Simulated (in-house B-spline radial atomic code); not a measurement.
# RPA and G0W0 on PBEsol: neutral francium

Configuration [Rn] 7s1, highest spin, mean-field start PBEsol. Computed with a B-spline radial code for spherical atoms: all electrons, scalar-relativistic (spin-free one-electron X2C), finite nucleus, each spin shell either full or empty, empty states to l = 9 with an (l + 1/2)⁻⁴ tail; G0W0 by contour deformation at full frequency.

Without the two-electron picture change, the correlation of inner shells comes somewhat too large for so heavy an element.

RPA overbinds a lone outer s electron by self-correlation, and G0W0 tends to as well.

Command:
```bash
python run_gw.py task.json out
```
Settings (radii: box in bohr, nucleus in fm):
```
Z                        87
electrons                87
configuration            [Rn] 7s1
hamiltonian              x2c
method                   pbesol
lmax                     9
rms_radius               5.6951
spin_polarised           True
box_radius               40
intervals                72
ion_configuration        [Xe] 4f14 5d10 6s2 6p6
```

Time taken, with all properties: 16 s on 1 thread of Intel(R) Xeon(R) Platinum 8488C, with other jobs on the host.

Energies (hartree):

```csv
term,value
mean-field total,-24258.64977
Hartree-Fock functional on these orbitals,-24258.53210
direct second order,-8.8568
second-order exchange,2.183
SOSEX correction,2.0535
```

**Question.** What is the RPA correlation energy, and what remains with SOSEX?

**Answer.** RPA gives -7.7716 hartree (-2.43 eV per electron); RPA + SOSEX gives -5.7181, and the second-order doubles -6.6738 hartree (no singles). SOSEX takes back 26 % of the RPA value.

Quasi-particle levels (eV):

| level | occupied | mean field | Σx - vxc | Σc | QP weight | G0W0 |
| --- | --- | --- | --- | --- | --- | --- |
| 7s up | yes | -2.372 | -1.19 | ? | ? | ? |
| 7s down | no | -1.691 | 2.84 | -1.74 | 0.736 | -0.590 |

G0W0 = mean field + (Σx - vxc) + Σc, with Σc (partial-wave tail included) taken at the quasi-particle energy. Only the outer levels were computed. Levels of low weight are left out.

**Question.** Where does G0W0 put 7s up?

**Answer.** At -4.162 eV, with Σc = -0.60 eV and a quasi-particle weight of 0.639. The tabulated removal energy is 4.073 eV (NIST, measured); the calculation leaves out spin-orbit coupling, Breit and QED terms, and what these don't explain is the method's own error.

**Question.** What does it cost to remove one electron (to [Xe] 4f14 5d10 6s2 6p6) by differences of total energies, each species on its own start (correlation terms add to the Hartree-Fock functional)?

**Answer.** PBEsol 4.090 eV, Hartree-Fock functional 3.530 eV, + RPA 4.437 eV, + RPA + SOSEX 4.006 eV, + second order 4.487 eV. Tabulated: 4.073 eV (NIST, measured); the calculation leaves out spin-orbit coupling, Breit and QED terms, and what these don't explain is the method's own error.
